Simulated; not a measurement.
Results of a calculation; reference values are marked as such.
All-electron atom: Db2+ in [Rn] 5f14 6d2 7s1.

Level of theory: scalar-relativistic Kohn-Sham, LDA (Slater exchange, Perdew-Wang correlation), spin-polarised, spherical densities, finite nucleus; open shells are filled with parallel spins first (spin-orbit coupling, left out, can overturn this in heavy ions); Fermi nuclear charge, rms radius 5.96 fm (estimated from 0.836 A^(1/3) + 0.57 fm) (a radial shooting solver on a logarithmic mesh with Libxc functionals).

Energy parts (eV):
| part | energy |
|---|---|
| total | -1072910.42 |
| kinetic | 1349824.40 |
| electron-nucleus | -2795491.02 |
| Hartree | 388658.97 |
| exchange-correlation | -15902.77 |

Orbitals (lengths in bohr, moments of r in powers of bohr):
orbital,occ.,eigenvalue (eV),<r^2>
1s up,1,-161530.8,0.0001758
1s down,1,-161530.7,0.0001758
2s up,1,-31894.83,0.002578
2s down,1,-31894.79,0.002578
2p up,3,-25015.56,0.002516
2p down,3,-25015.52,0.002516
3s up,1,-8395.948,0.01662
3s down,1,-8395.927,0.01662
3p up,3,-6540.381,0.01902
3p down,3,-6540.361,0.01902
3d up,5,-5251.282,0.01607
3d down,5,-5251.250,0.01607
4s up,1,-2314.008,0.07478
4s down,1,-2313.966,0.07478
4p up,3,-1711.512,0.09137
4p down,3,-1711.470,0.09137
4d up,5,-1220.563,0.09852
4d down,5,-1220.515,0.09852
4f up,7,-740.0757,0.09110
4f down,7,-740.0321,0.09109
5s up,1,-568.5705,0.2967
5s down,1,-568.4868,0.2967
5p up,3,-371.5081,0.3898
5p down,3,-371.4270,0.3897
5d up,5,-198.7909,0.5167
5d down,5,-198.6926,0.5163
5f up,7,-41.3136,0.9675
5f down,7,-41.0208,0.9530
6s up,1,-101.9194,1.377
6s down,1,-101.4216,1.367
6p up,3,-55.0114,2.229
6p down,3,-54.0262,2.191
6d up,2,-19.6822,5.339
6d down,0,-17.9521,5.339
6f up,0,-4.8695,34.71
6f down,0,-4.3350,46.05
7s up,1,-21.7256,8.267
7s down,0,-19.8333,8.566
7p up,0,-13.3976,14.31
7p down,0,-12.0525,15.72
7d up,0,-6.4131,35.20
7d down,0,-6.0134,39.45

The highest occupied level is 6d up at -19.682 eV. The configuration is held as typed, so some empty levels lie below it. Summed over all electrons, <r^2> = 59.78 bohr^2, which gives a Langevin (diamagnetic) susceptibility term of -47.3 x 10^-6 cm^3/mol. The density falls to 0.001 e/bohr^3 at r = 4.08 bohr. The spin density at the nucleus is 798.6 e/bohr^3 (1s 2.2, 2s -1.2, 3s 0.8, 4s 0.5, 5s 0.4, 6s -48.9, 7s 844.8). For comparison, the ionisation energy in NIST's Atomic Spectra Database is 23 eV (theoretical). In exact Kohn-Sham theory the highest level is minus the ionisation energy, but local and semilocal functionals leave it too shallow, through self-interaction and a potential that decays too fast; potentials with the right tail come closer. Spin moment in Bohr magnetons: 3. The electron density at the nucleus is 2.126e+07 e/bohr^3 (large components only).

The run behind this took 0.41 s of wall time on one thread (processor not recorded).
